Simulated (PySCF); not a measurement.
A side-by-side comparison of computed properties.

First species: (CF3)2P-PF2, C₂F₈P₂.
InChI=1S/C2F8P2/c3-1(4,5)11(12(9)10)2(6,7)8

Second species: C3H8F3OPSi.
Z-matrix (Å and degrees, GFN2-xTB geometry), rows numbered from 1:
```
C 
P   1  1.8283
O   2  1.4610  1  115.05
C   2  1.8081  1  109.54  3  -133.73
Si  4  1.9172  2  110.37  1  -167.85
C   2  1.8878  1  100.17  3   118.06
F   6  1.3388  2  110.19  1   -49.17
F   6  1.3427  2  113.89  1    70.67
F   6  1.3358  2  111.46  1  -168.33
H   1  1.0869  2  112.18  3  -173.25
H   1  1.0894  2  107.70  3    65.57
H   1  1.0901  2  107.94  3   -51.59
H   4  1.0880  2  110.04  1   -43.54
H   4  1.0907  2  105.15  1    73.23
H   5  1.4565  4  110.29  2   -39.93
H   5  1.4626  4  107.82  2    83.22
H   5  1.4649  4  104.43  2  -159.81
```

Levels: PBE0/pcSseg-1 for dipole moment, HOMO energy, LUMO energy and HOMO–LUMO gap; GFN2-xTB for rotational constant A and rotational constant C. Geometries: GFN2-xTB. Each species is one conformer at its optimised geometry, gas phase, non-relativistic unless stated; the electronic structure was computed with PySCF and density fitting.

Dipoles, sizes and rotational constants follow the conformer. The torsions of the flexible species, by atom-mapped SMILES:
- `[F:1][P:2]([F:3])[P:4]([C:5]([F:6])([F:7])[F:8])[C:9]([F:10])([F:11])[F:12]`: F1–P2–P4–C5 166°, P2–P4–C5–F6 137°, P2–P4–C9–F10 -178°
- `[CH3:1][P@:2](=[O:3])([CH2:4][SiH3:5])[C:6]([F:7])([F:8])[F:9]`: C1–P2–C4–Si5 -168°, C1–P2–C6–F7 -49°

```tsv
property	column X	column Y
dipole moment	0.20 D	4.03 D
HOMO energy	-8.30 eV	-8.29 eV
LUMO energy	-1.84 eV	0.40 eV
HOMO–LUMO gap	6.46 eV	8.69 eV
rotational constant A	0.832 GHz	1.457 GHz
rotational constant C	0.486 GHz	0.814 GHz
```

Task: Which column belongs to which species?

Result: Column X is the first species and column Y the second. The first has 12 atoms and 114 electrons, the second 17 and 90.

Task: How does each property change from the first species to the second?

Result: dipole moment +3.83 D; HOMO energy +0.01 eV; LUMO energy +2.24 eV; HOMO–LUMO gap +2.23 eV; rotational constant A +0.625 GHz; rotational constant C +0.328 GHz.

On the first: In atomic units the dipole is 0.08 e·bohr (1 au = 2.5417 D). A dipole of 0.20 D is allowed in C1, and pure rotational transitions are dipole-allowed.

On the second: A dipole of 4.03 D is allowed in C1, and pure rotational transitions are dipole-allowed. The dipole equals about 13.4 × 10⁻³⁰ C·m (1 D = 3.33564 × 10⁻³⁰ C·m).

Of two timed runs behind this (PBE0/pcSseg-1 NMR shielding; inputs of 12 to 17 atoms), the shorter took 52 s of wall time and the longer 1.7 min, on one thread (processor not recorded).
